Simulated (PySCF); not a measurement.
C₂H₆MgS, SMILES C[CH2][Mg][SH]. Heavy atoms are numbered as in [Mg:1]([CH2:2][CH3:3])[SH:9]. Hydrogens are named by the atom that carries them.

Coordinates come from a PBE0-D3(BJ)/def2-SVP optimisation. The structure was generated by enumeration; whether it is a known compound was not checked. Other conformers were not sampled.

These are PBE/def2-TZVP run with PySCF values and carry that method's errors.

ESP charges are fitted to the potential on shells at 1.4 to 2.0 van der Waals radii. Atomic charges (e), one atom of each kind:

| atom | meta-Löwdin | ESP fit | IAO | Löwdin | Mulliken |
|---|---|---|---|---|---|
| Mg1 | 1.21 | 0.58 | 1.33 | 0.26 | 0.62 |
| C2 (CH2) | -0.71 | -0.17 | -0.82 | -0.54 | -0.54 |
| C3 (CH3) | -0.34 | 0.07 | -0.42 | -0.36 | -0.35 |
| H on C2 | 0.10 | -0.03 | 0.13 | 0.14 | 0.13 |
| H on C3 | 0.10 | -0.02 | 0.13 | 0.12 | 0.12 |
| S9 (SH) | -0.78 | -0.51 | -0.84 | -0.06 | -0.50 |
| H on S9 | 0.10 | 0.13 | 0.09 | 0.06 | 0.15 |
